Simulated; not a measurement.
Values are calculated unless marked as measured or tabulated.
Problem. The mean radii <r> (bohr) of the occupied orbitals of an atom or ion are listed with their occupations. Code: a radial shooting solver on a logarithmic mesh with Libxc functionals. Model: non-relativistic Kohn-Sham, PBE, spin-polarised, spherical densities, point nucleus.

orbital  occ.      <r>
1s up       1  0.01325
1s down     1  0.01325
2s up       1  0.05501
2s down     1  0.05501
2p up       3  0.04628
2p down     3  0.04628
3s up       1   0.1348
3s down     1   0.1348
3p up       3   0.1272
3p down     3   0.1272
3d up       5   0.1093
3d down     5   0.1093
4s up       1   0.2773
4s down     1   0.2773
4p up       3   0.2740
4p down     3   0.2740
4d up       5   0.2648
4d down     5   0.2648
4f up       7   0.2431
4f down     7   0.2431
5s up       1   0.5389
5s down     1   0.5389
5p up       3   0.5504
5p down     3   0.5504
5d up       5   0.5775
5d down     5   0.5775
5f up       7   0.6461
5f down     7   0.6460
6s up       1    1.111
6s down     1    1.111
6p up       3    1.196
6p down     3    1.195
6d up       5    1.491
6d down     5    1.482
7s up       1    2.908
7s down     1    2.884
7p up       2    3.650

Name the element and its charge. Open shells, if any, are filled with parallel spins first.

Solution. Z = 114, flerovium, charge 0: Fl in [Rn] 5f14 6d10 7s2 7p2. The 1s radius gives Z: for a bare nucleus <r> = 1.5/Z, 0.01316 bohr for Z = 114, and screening makes it slightly larger (0.01325 here). The occupations add up to 114, and the charge is Z minus that.

Timing: the run behind this took 0.36 s (wall time) on one thread (processor not recorded).
